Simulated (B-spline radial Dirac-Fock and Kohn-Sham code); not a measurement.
Scattering functions of At⁴⁶⁺

System: astatine as At⁴⁶⁺, configuration [Kr] 4d3.

Input file task.json (cfg lists n, l and occupation; rrms is the nuclear radius in fm):

```json
{"items": [{
  "Z": 85,
  "q": 46,
  "cfg": [[1, 0, 2], [2, 0, 2], [2, 1, 6], [3, 0, 2], [3, 1, 6], [3, 2, 10], [4, 0, 2], [4, 1, 6], [4, 2, 3]],
  "A": 210,
  "rrms": 5.5391,
  "do": ["scatter"],
  "s": [0.0, 0.05, 0.1, 0.15, 0.2, 0.25, 0.3, 0.35, 0.4, 0.45, 0.5, 0.6, 0.7, 0.8, 0.9, 1.0, 1.1, 1.2, 1.4, 1.6, 1.8, 2.0, 2.5, 3.0, 3.5, 4.0, 5.0, 6.0],
  "pz": [0, 0.1, 0.2, 0.3, 0.4, 0.5, 0.6, 0.8, 1.0, 1.2, 1.4, 1.6, 1.8, 2.0, 2.5, 3.0, 4.0, 5.0, 7.0, 10.0, 15.0, 20.0, 30.0, 40.0, 60.0, 100.0],
  "hv_scatter": [1000, 2000, 5000, 8047.8, 17479.3, 50000, 500000, 1000000]
}]}
```

Run with: `python xray_run.py task.json out`

The computed values come from an atomic code on a B-spline grid: Dirac-Fock densities. f₀ is the Fourier transform of the spherical electron density, S the Waller-Hartree incoherent function, and s = sin θ/λ. The electron scattering factor follows from the Mott-Bethe formula f_e = 0.023934 Å⁻¹·(Z − f₀)/s².

| s (Å⁻¹) | f₀ | S | f_e (Å) |
| --- | --- | --- | --- |
| 0 | 39.000 | 0.000 | – |
| 0.05 | 38.963 | 0.034 | 440.740 |
| 0.1 | 38.852 | 0.134 | 110.449 |
| 0.15 | 38.669 | 0.300 | 49.283 |
| 0.2 | 38.416 | 0.529 | 27.874 |
| 0.25 | 38.094 | 0.816 | 17.962 |
| 0.3 | 37.707 | 1.158 | 12.577 |
| 0.35 | 37.258 | 1.550 | 9.328 |
| 0.4 | 36.752 | 1.986 | 7.217 |
| 0.45 | 36.194 | 2.460 | 5.769 |
| 0.5 | 35.588 | 2.967 | 4.731 |
| 0.6 | 34.254 | 4.055 | 3.374 |
| 0.7 | 32.794 | 5.205 | 2.550 |
| 0.8 | 31.254 | 6.382 | 2.010 |
| 0.9 | 29.676 | 7.556 | 1.635 |
| 1 | 28.098 | 8.707 | 1.362 |
| 1.1 | 26.555 | 9.824 | 1.156 |
| 1.2 | 25.072 | 10.899 | 0.996 |
| 1.4 | 22.361 | 12.918 | 0.765 |
| 1.6 | 20.045 | 14.759 | 0.607 |
| 1.8 | 18.120 | 16.424 | 0.494 |
| 2 | 16.525 | 17.918 | 0.410 |
| 2.5 | 13.469 | 20.997 | 0.274 |
| 3 | 11.056 | 23.436 | 0.197 |
| 3.5 | 9.021 | 25.496 | 0.148 |
| 4 | 7.426 | 27.268 | 0.116 |
| 5 | 5.538 | 30.076 | 0.076 |
| 6 | 4.664 | 32.108 | 0.053 |

f₀ starts at the number of electrons, 39, and has fallen to half at s ≈ 1.66 Å⁻¹. The sum of ⟨r²⟩ over the electrons is 2.008 bohr². For an ion f_e diverges as s goes to zero, because of the net charge.
